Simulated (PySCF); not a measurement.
# Substituent effects on chemical shifts

Parent skeleton `[CH2:1]=[CH:2][CH2:3][CH3:4]`; one hydrogen on atom 1 is replaced by X. Hydrogens on one atom are averaged.

PySCF calculation with σ from GIAO-PBE0/pcSseg-1 and structure optimised with GFN2-xTB; non-relativistic, a single conformation, isolated molecule, equivalent nuclei averaged.

Referencing at the same level of theory: TMS for $^{13}$C and $^{1}$H.

Parent (X = H): C1 120.2, C2 150.2, C3 34.1, C4 17.4, H(C1) 5.29, H(C2) 6.15, H(C3) 2.13, H(C4) 1.06 ppm. Effects are Δδ = δ(X) − δ(H), positive for deshielding.

Problem. Give Δδ (ppm) for X = NHCOCH3, SO3-, CCl3, ethynyl.

Solution. 
```
      X                SMILES     C1     C2     C3    C4  H(C1)  H(C2)  H(C3)  H(C4)
NHCOCH3        CC/C=C\NC(C)=O   +8.5  -37.7  -10.6  -0.1  +1.81  -1.14  -0.19  -0.05
   SO3-  CC/C=C/S(=O)(=O)[O-]  +29.2  -20.4   -6.6  -4.3  +0.79  +0.56  -0.16  -0.09
   CCl3    CC/C=C\C(Cl)(Cl)Cl  +23.6   +3.3   -6.0  -2.6  +1.29  -0.11  +0.62  +0.08
ethynyl            C#C/C=C\CC   -6.4   +8.3   -4.5  -1.5  +0.39  +0.15  +0.45  +0.02
```

Problem. Which position responds most, and to which substituents?

Solution. C2: from -37.7 ppm with NHCOCH3 to +8.3 ppm with ethynyl.

Run times: 5 timed runs behind this (PBE0/pcSseg-1 NMR shielding; inputs of 12 to 19 atoms) took 5.2 to 50 s of wall time each (median 29 s), on one thread of various Arm Neoverse and Intel Xeon processors (where recorded). Some hosts were shared with other jobs.
